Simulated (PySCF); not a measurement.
# C₆ coefficients of unlike pairs at PBE

Calculated with PySCF 2.14 from the dipole response of each species, C₆(A,B) = (3/π) ∫ α_A(iu) α_B(iu) du, in atomic units, from isotropic polarisabilities. For ions this is the dispersion term alone; charge-induced terms of lower order in 1/R come first.

```tsv
species	configuration	basis	relativity	α (bohr³)	C₆ (like pair)
At	[Xe] 4f14 5d10 6s2 6p5 (2P)	aug-cc-pVTZ-PP with ECP60MDF (6s5p4d2f)	core potential	41.62	511.8
F	[He] 2s2 2p5 (2P)	dyall-acv3z (15s9p4d2f)	none	3.704	10.05
Ca(2+)	[Ar] (1S)	aug-cc-pwCVQZ-X2C (11s10p8d6f3g)	spin-free X2C	3.325	11.02
W(2+)	[Xe] 4f14 5d4 (5D)	aug-cc-pVQZ-PP with ECP60MDF (7s7p6d4f3g2h)	core potential	13.75	81.61
```

(1) Estimate C₆ for Ca(2+) with At.

No spin-orbit coupling is included.

The other pairs:

| pair | C₆ |
| --- | --- |
| W(2+), Ca(2+) | 28.78 |
| W(2+), At | 199.4 |
| W(2+), F | 28.16 |
| F, At | 66.01 |
| Ca(2+), F | 10.47 |

## Answers

(1) The integral gives 65.77. The combination rule 2 C_A C_B / (C_A α_B/α_A + C_B α_A/α_B) gives 63.07 and the geometric mean 75.10.
